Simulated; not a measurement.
Species: N1.75+. Configuration: [He] 2s2 2p(up 1.25, down 0) (fractional occupations, a model configuration).

Method: non-relativistic Kohn-Sham, TPSS, spin-polarised, spherical densities, point nucleus; meta-GGA in the generalised Kohn-Sham scheme; computed with a radial shooting solver on a logarithmic mesh with Libxc functionals.

Energy parts (hartree):
total: -53.28776
kinetic: 53.16657
electron-nucleus: -119.86821
Hartree: 19.36376
exchange-correlation: -5.94989

Orbitals (lengths in bohr, moments of r in powers of bohr; r(max) is where P^2 peaks):
orbital  occ.  eigenvalue (hartree)  r(max)    <r^2>  <1/r>
1s up       1             -15.47220  0.1486  0.07100  6.641
1s down     1             -15.43251  0.1485  0.07045  6.655
2s up       1              -1.70686  0.9568    1.639  1.226
2s down     1              -1.59461  0.9781    1.713  1.196
2p up    1.25              -1.25840  0.8660    1.658  1.125
2p down     0              -1.13701  0.9032    1.808  1.089

The highest occupied level is 2p up at -34.243 eV. Summed over all electrons, <r^2> = 5.566 bohr^2, which gives a Langevin (diamagnetic) susceptibility term of -4.41 x 10^-6 cm^3/mol.

Run time: the calculation behind this took 0.15 s on one thread (processor not recorded).
